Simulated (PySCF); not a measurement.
Telling isomers of C7H11N2P apart by NMR

PySCF 2.14.0 with density-fitted response routines calculation with shieldings: GIAO PBE0/pcSseg-1 and geometry from GFN2-xTB; one averaged value for each set of equivalent atoms, non-relativistic Hamiltonian, single conformer, isolated molecule.

Shifts are taken against calculated references (same method and geometry level): $^{1}$H (σ = 31.72 ppm), $^{13}$C (σ = 186.93 ppm) vs TMS. Splittings of carbon signals by F and P are missing where no couplings were computed. Where no couplings were computed, multiplicities follow the n + 1 count of equivalent neighbours, and m marks all less simple cases (inequivalent or close neighbours, rings, F or P nearby). Shifts are as computed. Against solution values, carbons near 30 ppm lie about +3 ppm off and those near 130 ppm about +5 ppm. Of 1211 compounds with measured shifts, 218 miss one by over three times the rms of a fit or turn the order of signals round; such compounds aren't used in these exercises.

(1) Tabulate the signals of `Cc1cpc(N(C)C)cn1`, `Cc1cncpc1N(C)C`, `CCc1nn(C2CC2)cp1`, `C=Cc1pcnn1C(C)C` and their relative energies.

(2) What is the quickest way to tell Cc1cncpc1N(C)C from C=Cc1pcnn1C(C)C?

(3) What is the quickest way to tell CCc1nn(C2CC2)cp1 from C=Cc1pcnn1C(C)C?

(4) What is the quickest way to tell Cc1cncpc1N(C)C from CCc1nn(C2CC2)cp1?

Answers

(1) 
| SMILES | carbon types | δC | δH | E rel. (kcal/mol) |
| --- | --- | --- | --- | --- |
| Cc1cpc(N(C)C)cn1 | 2×C 2×CH 3×CH3 | 170.8, 152.8, 151.0, 136.5, 44.3, 29.0 | 8.54 (m, 1H), 8.42 (m, 1H), 3.27 (s, 6H), 2.77 (s, 3H) | 0.0 |
| Cc1cncpc1N(C)C | 2×C 2×CH 3×CH3 | 200.9, 186.9, 157.1, 127.3, 45.8, 21.5 | 10.30 (m, 1H), 8.95 (m, 1H), 2.94 (s, 6H), 2.44 (s, 3H) | 5.5 |
| CCc1nn(C2CC2)cp1 | 1×C 2×CH 3×CH2 1×CH3 | 190.4, 162.9, 37.9, 28.8, 16.0, 10.9 | 8.62 (m, 1H), 3.47 (m, 1H), 2.97 (m, 2H), 1.60 (m, 2H), 1.56 (t, 3H), 0.94 (m, 2H) | 13.0 |
| C=Cc1pcnn1C(C)C | 1×C 3×CH 1×CH2 2×CH3 | 179.5, 166.1, 132.9, 125.3, 53.4, 24.9 | 8.71 (m, 1H), 7.02 (m, 1H), 6.99 (m, 1H), 5.68 (m, 1H), 4.48 (sept, 1H), 1.55 (d, 6H) | 8.6 |

Energies are electronic energies at PBE0/pcSseg-1 on these geometries, without zero-point or thermal terms, each for the one conformer computed, which needn't be the lowest.

(2) Both give the same number of carbon signals, but DEPT or the intensities differ. The first has a substituted aromatic carbon (C) at 127.3 ppm, the second a terminal =CH2 carbon at 125.3 ppm. Their most deshielded carbons lie at 200.9 and 179.5 ppm. In the proton spectra the most deshielded non-exchanging signals are 10.30 (m, 1H) and 8.71 (m, 1H).

(3) Both give the same number of carbon signals, but DEPT or the intensities differ. The first has an sp3 CH2 on an aromatic ring at 28.8 ppm, the second a terminal =CH2 carbon at 125.3 ppm. Their most deshielded carbons lie at 190.4 and 179.5 ppm.

(4) Both give the same number of carbon signals, but DEPT or the intensities differ. The first has a substituted aromatic carbon (C) at 127.3 ppm, the second a three-membered-ring carbon (CH) at 37.9 ppm. Their most deshielded carbons lie at 200.9 and 190.4 ppm. In the proton spectra the most deshielded non-exchanging signals are 10.30 (m, 1H) and 8.62 (m, 1H).

Time and hardware: 4 timed runs behind this (PBE0/pcSseg-1 NMR shielding; inputs of 21 atoms) took 45 s to 3.3 min of wall time each, on one thread of Arm Neoverse V2 (where recorded). Some hosts were shared with other jobs.
